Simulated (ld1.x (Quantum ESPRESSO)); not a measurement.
## Transferability test, ultrasoft potential for Si (Z = 14)

ld1.x (Quantum ESPRESSO) 7.5 input, shortened:

```
&input
   title='Si', zed=14., rel=1, dft='PBESOL', iswitch=3,
   config='[Ne] 3s1.75 3p2.25 3d-2'
 /
 &inputp
   pseudotype=3, tm=.true., lloc=-1, rcloc=1.60,
   nlcc=.false.
 /
5
3S  1  0   1.75   0.00  1.40  1.70  0.0
3S  1  0   0.00   0.75  1.40  1.70  0.0
3P  2  1   2.25   0.00  2.00  2.40  0.0
3P  2  1   0.00   3.10  2.00  2.40  0.0
3D  3  2  -2.00   0.10  2.00  2.60  0.0
 &test
   configts(1)='3s1.75 3p2.25'
 /
```

Energies are relative to the spin-unpolarised reference configuration 3s1.75 3p2.25; without spin polarisation the order of configurations can differ from experiment.

Its overlap operator is not positive definite in a basis up to 400 Ry (lowest eigenvalue p -0.09), so the file is unfit for use: the generalised eigenproblem breaks down once the basis is large enough, and its test numbers describe a broken file.

```tsv
valence configuration	charge	ΔE all-electron (eV)	error AE − PS (meV)
3s2 3p2	0	-1.683	0.0
3s2 3p1	+1	6.030	-15
3s2 3p0	+2	21.993	+5.3
3s2 3p2.3	-0.3	-2.606	-2.2
3s0 3p4	0	12.053	+3.1
3s1 3p3	0	5.110	+0.1
3s1 3p0	+3	55.892	+63
```

Levels in the configuration 3s1 3p3:

| level | all-electron (eV) | pseudo (eV) |
| --- | --- | --- |
| 3s | -11.517 | -11.527 |
| 3p | -4.645 | -4.658 |

ld1.x printed “convergence not achieved” for 6 of the counted tests; their residual had stalled under 1e-8, short of the target of 1e-14.

The ghost test of this file was not conclusive.

The run behind this took 2.5 s of wall time on one thread (processor not recorded).
